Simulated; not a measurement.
Results of a calculation; reference values are marked as such.
Neutral flerovium, 114 electrons, occupied as [Rn] 5f14 6d10 7s1 7p3 (a chosen configuration; the ground configuration is not known).

Code: a radial shooting solver on a logarithmic mesh with Libxc functionals. Model: Dirac Kohn-Sham, exchange-only LDA, spin-unpolarised, spherical densities, point nucleus; open shells fill j = l - 1/2 first.

Energy parts (eV):
total: -1358482.25
kinetic: 2045449.11
electron-nucleus: -3864514.87
Hartree: 479515.44
exchange: -18931.94

Orbitals (lengths in bohr, moments of r in powers of bohr; <r^-3> diverges for s and p1/2; r(max) is where P^2 peaks):
orbital  occ.  eigenvalue (eV)    r(max)   <1/r>  <r^-3>  small-component weight
1s1/2       2        -202820.8  0.004915   203.2       -                2.20e-01
2s1/2       2        -41606.93   0.03311   54.70       -                5.44e-02
2p1/2       2        -40294.79   0.02137   54.19       -                5.45e-02
2p3/2       4        -28201.48   0.03386   29.36   79360                4.03e-02
3s1/2       2        -11182.53   0.09597   18.84       -                1.91e-02
3p1/2       2        -10608.81   0.08739   18.61       -                1.90e-02
3p3/2       4        -7672.601    0.1116   11.99   21760                1.48e-02
3d3/2       4        -6887.066   0.08413   11.90    3949                1.47e-02
3d5/2       6        -6401.798   0.08993   10.98    2583                1.38e-02
4s1/2       2        -3221.109    0.2130   7.924       -                7.46e-03
4p1/2       2        -2952.405    0.2079   7.761       -                7.34e-03
4p3/2       4        -2110.662    0.2520   5.516    6427                5.70e-03
4d3/2       4        -1727.381    0.2379   5.351    1146                5.47e-03
4d5/2       6        -1595.565    0.2490   5.022   721.3                5.15e-03
4f5/2       6        -1092.847    0.2028   4.814   197.5                4.79e-03
4f7/2       8        -1053.830    0.2074   4.692   178.1                4.66e-03
5s1/2       2        -851.8773    0.4235   3.646       -                2.86e-03
5p1/2       2        -733.3981    0.4278   3.513       -                2.74e-03
5p3/2       4        -488.2274    0.5103   2.643    1864                2.06e-03
5d3/2       4        -325.9997    0.5257   2.443   302.2                1.82e-03
5d5/2       6        -292.1334    0.5483   2.306   185.8                1.69e-03
6s1/2       2        -162.3864    0.8333   1.626       -                8.77e-04
6p1/2       2        -119.3081    0.8742   1.504       -                7.72e-04
5f5/2       6         -99.7002    0.5846   1.947   38.57                1.26e-03
5f7/2       8         -92.3315    0.5968   1.896   34.16                1.21e-03
6p3/2       4         -66.0122     1.067   1.133   379.0                5.11e-04
6d3/2       4         -18.6980     1.257  0.8771   40.57                3.12e-04
7s1/2       1         -14.8096     1.879  0.6018       -                1.46e-04
6d5/2       6         -14.3520     1.333  0.8095   23.06                2.69e-04
7p1/2       2          -5.9477     2.207  0.4757       -                8.90e-05
7p3/2       1          -1.8867     3.130  0.3093   21.28                3.53e-05

The highest occupied level is 7p3/2 at -1.887 eV. Summed over all electrons, <r^2> = 95.71 bohr^2, which gives a Langevin (diamagnetic) susceptibility term of -75.8 x 10^-6 cm^3/mol. The density falls to 0.001 e/bohr^3 at r = 4.81 bohr.

Run time: the calculation behind this took 0.28 s (wall time) on one thread (processor not recorded).
